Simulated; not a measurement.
Reactions of C2H9AlSi (`C[SiH2][CH2][AlH2]`).

Computed with an electronic-structure code on PBE0-D4/def2-TZVP structures; ΔE is electronic, products minus reactants. CCSD(T)/CBS is the MP2 limit (def2-TZVPP, def2-QZVPP) plus CCSD(T) − MP2 in def2-TZVPP, frozen cores. This one scheme is used for every species. Functionals use def2-TZVPP. B3LYP here is the variant with VWN-RPA as its local correlation; programs differ in this. def2 core potentials past Kr. For Br, Ga, Ge, Te, Ti outer-core shells are correlated without core-valence functions, which leaves a few kJ/mol of doubt a bond. Scalar relativity is left out up to krypton. One conformer a species, not always the lowest. Close contacts that the SMILES don't draw, and that count in the energies: F···Al 2.07 Å in `C[CH]([AlH2])[SiH2]F`.

| reaction | CCSD/CBS(def2) (kcal/mol) | B3LYP-D4 (kcal/mol) | ωB97M-V (kcal/mol) | HF/CBS(def2) (kcal/mol) | CCSD(T)/CBS(def2) (kcal/mol) |
| --- | --- | --- | --- | --- | --- |
| `C[SiH2][CH2][AlH2]` + `CC[SiH2]F` → `C[CH]([AlH2])[SiH2]F` + `C[SiH2]C` | -1.0 | -1.2 | -2.5 | 2.1 | -1.7 |
| `C[SiH2][CH2][AlH2]` + `[SH][Ti]([Cl])([Cl])[Cl]` → `C[SiH2][S][Ti]([Cl])([Cl])[Cl]` + `[CH3][AlH2]` | -16.5 | -17.3 | -16.2 | -14.3 | -17.5 |
| `C[SiH2][CH2][AlH2]` + `OCN[SiH3]` → `CC(O)N[SiH3]` + `[AlH2][CH2][SiH3]` | 5.7 | 6.1 | 6.0 | 5.0 | 5.6 |
| `C[SiH2][CH2][AlH2]` + `[SH][GaH2]` → `C[SiH2][S][GaH2]` + `[CH3][AlH2]` | -12.9 | -13.2 | -12.5 | -12.8 | -13.1 |
| `C[SiH2][CH2][AlH2]` + H₂ → `[CH3][AlH2]` + `C[SiH3]` | -2.8 | -2.7 | -2.1 | -8.7 | -1.6 |
| `C[SiH2][CH2][AlH2]` + `[OH][GaH2]` → `[OH][GaH][CH2][AlH2]` + `C[SiH3]` | -2.1 | -0.9 | -0.2 | -0.7 | -2.3 |
| `C[SiH2][CH2][AlH2]` + H₂Te → `C[SiH2][TeH]` + `[CH3][AlH2]` | -12.8 | -12.3 | -11.5 | -12.8 | -12.7 |
| `C[SiH2][CH2][AlH2]` + `CCC[TeH]` → `[AlH2][CH2]C[TeH]` + `CC[SiH2]C` | 8.4 | 7.3 | 8.2 | 8.4 | 8.4 |
| `C[SiH2][CH2][AlH2]` + `C#[C][GeH2][F]` → `[AlH2][CH2][SiH3]` + `C#[C][GeH]([CH3])[F]` | -1.0 | -0.4 | -0.2 | -0.9 | -0.9 |
| `C[SiH2][CH2][AlH2]` + `O[SiH](O)Br` → `O[SiH](Br)[O][AlH2]` + `C[SiH2]C` | -38.2 | -38.4 | -36.8 | -43.0 | -37.4 |

Largest T1 diagnostic: 0.026, for `[SH][Ti]([Cl])([Cl])[Cl]`, so its coupled-cluster energy is less sure.

Wall-clock times of runs on species here (2 to 14 atoms): PBE0-D4/def2-TZVPP single point (25 runs), 0.05 to 8.6 s each on 2 to 4 threads, plus one NVIDIA H100 GPU for one of the runs; PBE0-D4/def2-TZVP vibrational analysis (20 runs), 0.15 s to 3.7 min each on 2 to 4 threads, plus one NVIDIA H100 GPU for 3 of the runs. They ran on various AMD EPYC, Arm Neoverse and Intel Xeon processors (where recorded). Some hosts and some GPUs were shared, so the times are rough. The program was a development build.
